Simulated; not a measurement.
Reaction (ligand exchange at a B–C bond): `NB(Cl)CO` + NH₃ → `NB(N)Cl` + CH₃OH

Program: an electronic-structure code. Geometries: PBE0-D4/def2-TZVP. ΔE: electronic, gas phase. CCSD(T)/CBS is the MP2 limit (def2-TZVPP, def2-QZVPP) plus CCSD(T) − MP2 in def2-TZVPP, frozen cores. This one scheme is used for every species. DFT in def2-TZVPP. B3LYP here is the variant with VWN-RPA as its local correlation; programs differ in this. One conformer a species, not always the lowest.

```tsv
level	ΔE (kJ/mol)	difference from CCSD(T)/CBS
r2SCAN-D4	-82.7	-1.7
PBE0-D4	-81.9	-0.9
B3LYP-D4	-84.4	-3.4
ωB97X-V	-82.3	-1.3
B2PLYP	-85.8	-4.8
PBE	-79.5	1.5
PBE0	-83.8	-2.8
B3LYP	-87.7	-6.7
HF/def2-TZVPP	-98.7	-17.7
SCS-MP2/def2-TZVPP	-84.2	-3.2
CCSD/def2-TZVPP	-82.7	-1.7
CCSD(T)/def2-TZVPP	-79.9	1.1
HF/def2-QZVPP	-99.5	-18.5
SCS-MP2/def2-QZVPP	-85.2	-4.2
HF/CBS(def2)	-99.6	-18.6
CCSD/CBS(def2)	-83.7	-2.7
CCSD(T)/CBS	-81.0	0
```

Largest T1 diagnostic among the species: 0.011.

The D4 term adds +3.3 kJ/mol with B3LYP and +2.0 kJ/mol with PBE0; it sums over pairs of atoms, weighted by their polarisabilities, and B3LYP, whose exchange is more repulsive, gets the larger term. From PBE to PBE0 (25 % exact exchange), in def2-TZVPP and without D4, ΔE moves by −4.3 kJ/mol.

CCSD(T)/CBS has its own doubt, a few kJ/mol and more with outer-core shells, so smaller differences from it don't rank the levels.

Wall-clock times of runs on species here (4 to 10 atoms): PBE0-D4/def2-TZVPP single point (4 runs), 0.46 to 3.3 s each; PBE0-D4/def2-TZVP vibrational analysis (3 runs), 7.5 to 43 s each. They ran on 2 to 4 threads of AMD EPYC 7R13 or Arm Neoverse V2 (where recorded). Some hosts were shared, so the times are rough. The program was a development build.
